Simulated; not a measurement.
Ionisation ladder of mercury, from Hg44+ to Hg65+. Each ion is in the ground configuration listed by NIST, and IE = E(next ion) - E(this ion). Method: scalar-relativistic Kohn-Sham, r2SCAN, spin-polarised, spherical densities, finite nucleus; open shells are filled with parallel spins first (spin-orbit coupling, left out, can overturn this in heavy ions); meta-GGA in the generalised Kohn-Sham scheme; Fermi nuclear charge, rms radius 5.4648 fm; computed with a radial shooting solver on a logarithmic mesh with Libxc functionals.

Hg44+: configuration [Kr]; E (hartree) -18330.2488; IE, Delta-SCF (eV) 2398.9; -e(HOMO) (eV) 2371.1; HOMO 4p; <r> HOMO (bohr) 0.371; IE, NIST (eV) 2354; kind theory; error (eV) +44.9
Hg45+: configuration [Ar] 3d10 4s2 4p5; E (hartree) -18242.0898; IE, Delta-SCF (eV) 2456.9; -e(HOMO) (eV) 2429.6; HOMO 4p down; <r> HOMO (bohr) 0.370; IE, NIST (eV) 2412; kind theory; error (eV) +44.9
Hg46+: configuration [Ar] 3d10 4s2 4p4; E (hartree) -18151.7994; IE, Delta-SCF (eV) 2513.3; -e(HOMO) (eV) 2486.9; HOMO 4p down; <r> HOMO (bohr) 0.368; IE, NIST (eV) 2478; kind theory; error (eV) +35.3
Hg47+: configuration [Ar] 3d10 4s2 4p3; E (hartree) -18059.4388; IE, Delta-SCF (eV) 2593.7; -e(HOMO) (eV) 2565.2; HOMO 4p up; <r> HOMO (bohr) 0.366; IE, NIST (eV) 2539; kind theory; error (eV) +54.7
Hg48+: configuration [Ar] 3d10 4s2 4p2; E (hartree) -17964.1213; IE, Delta-SCF (eV) 2653.1; -e(HOMO) (eV) 2625.1; HOMO 4p up; <r> HOMO (bohr) 0.364; IE, NIST (eV) 2745; kind theory; error (eV) -91.9
Hg49+: configuration [Ar] 3d10 4s2 4p1; E (hartree) -17866.6225; IE, Delta-SCF (eV) 2710.7; -e(HOMO) (eV) 2683.7; HOMO 4p up; <r> HOMO (bohr) 0.362; IE, NIST (eV) 2815; kind theory; error (eV) -104.3
Hg50+: configuration [Ar] 3d10 4s2; E (hartree) -17767.0057; IE, Delta-SCF (eV) 2990.5; -e(HOMO) (eV) 2966.4; HOMO 4s; <r> HOMO (bohr) 0.351; IE, NIST (eV) 2981; kind theory; error (eV) +9.5
Hg51+: configuration [Ar] 3d10 4s1; E (hartree) -17657.1086; IE, Delta-SCF (eV) 3059.2; -e(HOMO) (eV) 3035.0; HOMO 4s up; <r> HOMO (bohr) 0.349; IE, NIST (eV) 3050; kind semi-emp.; error (eV) +9.3
Hg52+: configuration [Ar] 3d10; E (hartree) -17544.6843; IE, Delta-SCF (eV) 5103.0; -e(HOMO) (eV) 5037.0; HOMO 3d; <r> HOMO (bohr) 0.160; IE, NIST (eV) 5055; kind theory; error (eV) +48.0
Hg53+: configuration [Ar] 3d9; E (hartree) -17357.1525; IE, Delta-SCF (eV) 5241.4; -e(HOMO) (eV) 5175.0; HOMO 3d down; <r> HOMO (bohr) 0.159; IE, NIST (eV) 5191; kind theory; error (eV) +50.4
Hg54+: configuration [Ar] 3d8; E (hartree) -17164.5336; IE, Delta-SCF (eV) 5380.6; -e(HOMO) (eV) 5313.8; HOMO 3d down; <r> HOMO (bohr) 0.157; IE, NIST (eV) 5335; kind theory; error (eV) +45.6
Hg55+: configuration [Ar] 3d7; E (hartree) -16966.8019; IE, Delta-SCF (eV) 5520.2; -e(HOMO) (eV) 5453.3; HOMO 3d down; <r> HOMO (bohr) 0.156; IE, NIST (eV) 5490; kind theory; error (eV) +30.2
Hg56+: configuration [Ar] 3d6; E (hartree) -16763.9375; IE, Delta-SCF (eV) 5660.2; -e(HOMO) (eV) 5593.2; HOMO 3d down; <r> HOMO (bohr) 0.155; IE, NIST (eV) 5636; kind theory; error (eV) +24.2
Hg57+: configuration [Ar] 3d5; E (hartree) -16555.9305; IE, Delta-SCF (eV) 5856.0; -e(HOMO) (eV) 5786.0; HOMO 3d up; <r> HOMO (bohr) 0.154; IE, NIST (eV) 5780; kind theory; error (eV) +76.0
Hg58+: configuration [Ar] 3d4; E (hartree) -16340.7260; IE, Delta-SCF (eV) 6002.4; -e(HOMO) (eV) 5932.0; HOMO 3d up; <r> HOMO (bohr) 0.153; IE, NIST (eV) 6041; kind theory; error (eV) -38.6
Hg59+: configuration [Ar] 3d3; E (hartree) -16120.1425; IE, Delta-SCF (eV) 6149.4; -e(HOMO) (eV) 6078.8; HOMO 3d up; <r> HOMO (bohr) 0.152; IE, NIST (eV) 6192; kind theory; error (eV) -42.6
Hg60+: configuration [Ar] 3d2; E (hartree) -15894.1560; IE, Delta-SCF (eV) 6296.9; -e(HOMO) (eV) 6226.1; HOMO 3d up; <r> HOMO (bohr) 0.151; IE, NIST (eV) 6356; kind theory; error (eV) -59.1
Hg61+: configuration [Ar] 3d1; E (hartree) -15662.7490; IE, Delta-SCF (eV) 6444.6; -e(HOMO) (eV) 6373.8; HOMO 3d up; <r> HOMO (bohr) 0.150; IE, NIST (eV) 6508; kind theory; error (eV) -63.4
Hg62+: configuration [Ar]; E (hartree) -15425.9132; IE, Delta-SCF (eV) 7090.4; -e(HOMO) (eV) 7029.7; HOMO 3p; <r> HOMO (bohr) 0.168; IE, NIST (eV) 6933; kind theory; error (eV) +157.4
Hg63+: configuration [Ne] 3s2 3p5; E (hartree) -15165.3474; IE, Delta-SCF (eV) 7219.1; -e(HOMO) (eV) 7159.0; HOMO 3p down; <r> HOMO (bohr) 0.167; IE, NIST (eV) 7066; kind theory; error (eV) +153.1
Hg64+: configuration [Ne] 3s2 3p4; E (hartree) -14900.0495; IE, Delta-SCF (eV) 7344.8; -e(HOMO) (eV) 7286.7; HOMO 3p down; <r> HOMO (bohr) 0.167; IE, NIST (eV) 7211; kind theory; error (eV) +133.8
Hg65+: configuration [Ne] 3s2 3p3; E (hartree) -14630.1316; IE, Delta-SCF (eV) 7525.9; -e(HOMO) (eV) 7463.2; HOMO 3p up; <r> HOMO (bohr) 0.166; IE, NIST (eV) 7350; kind theory; error (eV) +175.9

Reference values: NIST Atomic Spectra Database (exp. = measured, semi-emp. = semi-empirical, theory = theoretical value adopted there). The ionisation energy per charge of the ion left behind rises most, in proportion, at Hg52+ ([Ar] 3d10), from 58.831 to 96.283 eV. Open shells are spherical and high-spin; term and fine-structure splittings are not resolved. Spin-orbit splitting is averaged out at the scalar-relativistic level.

Cost: 23 timed runs behind this took 0.09 to 0.14 s of wall time each (median 0.11 s), on one thread (processor not recorded).
